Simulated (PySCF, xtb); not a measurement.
C₃H₅N₂, SMILES c1c[nH][nH+]c1, charge +1.

GFN2-xTB run with xtb 6.7.1 at its own geometry gives an orbital gap of 4.67 eV.

Geometry optimised at TPSSh-D3(BJ)/def2-SVP. The isomer is the one that the SMILES or the coordinates give; other isomers of the formula were not compared.

Question: What does HF/def2-TZVP (PySCF) give? (Estimate from the structure and the level; the computed values follow.)

Answer: gap 13.21 eV (levels -15.63 and -2.42 eV).
